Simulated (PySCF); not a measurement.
## From computed data to an observable: oscillator strength and radiative lifetime

H7Si3, SMILES [SiH2][SiH2][SiH3] (connectivity only; charge and spin as stated), charge +1, multiplicity 1.

Geometry: B3LYP-D3(BJ)/def2-SVP. The multiplicity is an assumed one; other spin states were not compared. The isomer is the one that the SMILES or the coordinates give; other isomers of the formula were not compared.

PySCF with TDDFT-B3LYP/def2-SVPD puts the first singlet state with f over 0.02 at 3.38 eV (vertical), with the transition dipole (-0.083, -1.163, 0.000) in atomic units.

Problem. Find the oscillator strength, the wavelength and the radiative lifetime that this transition would have in vacuum if emission retraced absorption.

Solution. 
|μ|² = 1.3595 au, so |μ| = 2.96 D. ΔE = 3.38/27.211 = 0.1242 hartree. f = (2/3) ΔE |μ|² = 0.113 (the program prints 0.112).
λ = 1239.84/3.38 = 367 nm; ν = 27262 cm⁻¹.
Einstein's coefficient A = 0.6670 ν² f s⁻¹ (ν in cm⁻¹) = 5.6e7 s⁻¹, so τ = 1/A = 18 ns. This state is S1. The figure is the radiative limit of this one transition; relaxation, internal conversion, crossing to triplets and a medium change what is measured.
